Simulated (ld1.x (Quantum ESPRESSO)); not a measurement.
# LDA (PZ) TM dataset for Ag (Z = 47), scalar-relativistic all-electron reference.

ld1.x (Quantum ESPRESSO) 7.5 was run on this input:

```
&input
   title='Ag', zed=47., rel=1, dft='PZ', iswitch=3,
   config='[Kr] 4d10 4f-2 5s1 5p0',
   nld=4, rlderiv=4.35, eminld=-3.0, emaxld=5.0, deld=0.02
 /
 &inputp
   pseudotype=2, tm=.true., lloc=-2, rcloc=2.65,
   nlcc=.false.,
   file_pseudopw='Ag.UPF', file_wfcaegen='ae.wfc', file_wfcncgen='nc.wfc', file_beta='beta', file_chi='chi'
 /
4
5S  1  0   1.00   0.00  2.30  2.30  0.0
5P  2  1   0.00   0.00  4.00  4.00  0.0
4D  3  2  10.00   0.00  1.25  1.25  0.0
4F  4  3  -2.00   0.25  3.85  3.85  0.0
 &test
   configts(1)='4d10 5s1 5p0'
 /
```

Command:

```bash
ld1.x < Ag.in > Ag.out
```

Resulting log (shortened: banner, matrices, multipoles, cross overlaps and the repeated all-electron block are left out):

```
Program LD1 v.7.5
     --------------------------- All-electron run ----------------------------

     Ag
     scalar relativistic calculation

     atomic number is 47.00
     dft =PZ   lsd =0 sic =0 latt =0  beta=0.20 tr2=1.0E-14
     Exchange-correlation= PZ
                           (   1   1   0   0   0   0   0)
     mesh =1237 r(mesh) =  99.46963 a.u. xmin = -7.00 dx = 0.01250
     1 Ry =  13.60569312 eV, c = 137.03599908

     n l     nl                  e(Ry)          e(Ha)          e(eV)
     1 0     1S 1( 2.00)     -1859.4430      -929.7215    -25299.0107
     2 0     2S 1( 2.00)      -273.8453      -136.9226     -3725.8549
     2 1     2P 1( 6.00)      -245.7942      -122.8971     -3344.2009
     3 0     3S 1( 2.00)       -50.1688       -25.0844      -682.5811
     3 1     3P 1( 6.00)       -40.9552       -20.4776      -557.2232
     4 0     4S 1( 2.00)        -6.9881        -3.4940       -95.0778
     4 1     4P 1( 6.00)        -4.3120        -2.1560       -58.6672
     3 2     3D 1(10.00)       -26.3791       -13.1895      -358.9056
     4 2     4D 1(10.00)        -0.5631        -0.2816        -7.6619
     5 0     5S 1( 1.00)        -0.3469        -0.1734        -4.7197
     5 1     5P 1( 0.00)        -0.0622        -0.0311        -0.8460

     final scf error:  8.3E-15 reached in  23 iterations

     Etot =  -10622.264787 Ry,   -5311.132394 Ha, -144523.274964 eV

     Ekin =   11032.502409 Ry,    5516.251205 Ha,  150104.842159 eV
     Encl =  -25685.709504 Ry,  -12842.854752 Ha, -349471.881153 eV
     Eh   =    4319.191280 Ry,    2159.595640 Ha,   58765.591092 eV
     Exc  =    -288.248972 Ry,    -144.124486 Ha,   -3921.827063 eV

     normalization and overlap integrals

     s(1S/1S) =  1.000000  <r> =   0.0311  <r2> =    0.0013  r(max) =   0.0202
     s(2S/2S) =  1.000000  <r> =   0.1351  <r2> =    0.0215  r(max) =   0.1136
     s(2P/2P) =  1.000000  <r> =   0.1177  <r2> =    0.0169  r(max) =   0.0907
     s(3S/3S) =  1.000000  <r> =   0.3692  <r2> =    0.1559  r(max) =   0.3328
     s(3P/3P) =  1.000000  <r> =   0.3681  <r2> =    0.1574  r(max) =   0.3246
     s(4S/4S) =  1.000000  <r> =   0.9111  <r2> =    0.9421  r(max) =   0.8186
     s(4P/4P) =  1.000000  <r> =   1.0003  <r2> =    1.1495  r(max) =   0.8714
     s(3D/3D) =  1.000000  <r> =   0.3460  <r2> =    0.1427  r(max) =   0.2725
     s(4D/4D) =  1.000000  <r> =   1.4215  <r2> =    2.5216  r(max) =   1.0381
     s(5S/5S) =  1.000000  <r> =   3.1080  <r2> =   11.2353  r(max) =   2.4902
     s(5P/5P) =  1.000000  <r> =   4.9934  <r2> =   30.3767  r(max) =   3.6688

     ------------------------ End of All-electron run ------------------------

     --------------------- Generating NC pseudopotential ---------------------

      Generating local potential from pseudized AE potential:
      Matching radius rcloc =   2.6500
      Enforcing V''(0)=0 (lloc=-2)

      Local pseudo, rcloc= 2.651 Estimated cut-off energy=     4.62 Ry

      Wfc   5S  rcut= 2.282  Using Troullier-Martins method

      Wfc   5P  rcut= 3.954  Using Troullier-Martins method

      Wfc   4D  rcut= 1.252  Using Troullier-Martins method

      Wfc   4F  rcut= 3.857  Using Troullier-Martins method

     ------------------- End of pseudopotential generation -------------------

     Computing logarithmic derivative in   4.34325
     Computing logarithmic derivative in   4.34325
     Computing the partial wave expansion
     R is outside the sphere for l=    0 j= 0.00
     R is outside the sphere for l=    1 j= 0.00
     R is outside the sphere for l=    2 j= 0.00
     R is outside the sphere for l=    3 j= 0.00

     ---------------------- Testing the pseudopotential ----------------------

     Ag
     scalar relativistic calculation

     atomic number is 47.00   valence charge is 11.00
     dft =PZ   lsd =0 sic =0 latt =0  beta=0.20 tr2=1.0E-14
     mesh =1237 r(mesh) =  99.46963 xmin = -7.00 dx = 0.01250

     n l     nl             e AE (Ry)        e PS (Ry)    De AE-PS (Ry)
     3 2     4D   1(10.00)       -0.56314       -0.56313       -0.00000
     1 0     5S   1( 1.00)       -0.34689       -0.34689        0.00000
     2 1     5P   1( 0.00)       -0.06218       -0.06218        0.00000

     eps = 1.6E-15  iter =  6

     Etot =  -10622.264787 Ry,   -5311.132394 Ha, -144523.274964 eV
     Etotps =   -74.230038 Ry,     -37.115019 Ha,   -1009.951111 eV

     Ekin =      66.932403 Ry,      33.466201 Ha,     910.661730 eV
     Encl =    -146.768130 Ry,     -73.384065 Ha,   -1996.882138 eV
     Ehrt =      71.746579 Ry,      35.873290 Ha,     976.161941 eV
     Ecxc =     -11.263527 Ry,      -5.631764 Ha,    -153.248096 eV
     Epseu=     -54.877362 Ry,     -27.438681 Ha,    -746.644547 eV

     ---------------------- End of pseudopotential test ----------------------
```

Generation and configuration tests took about 1.8 s on one core of a shared server CPU.
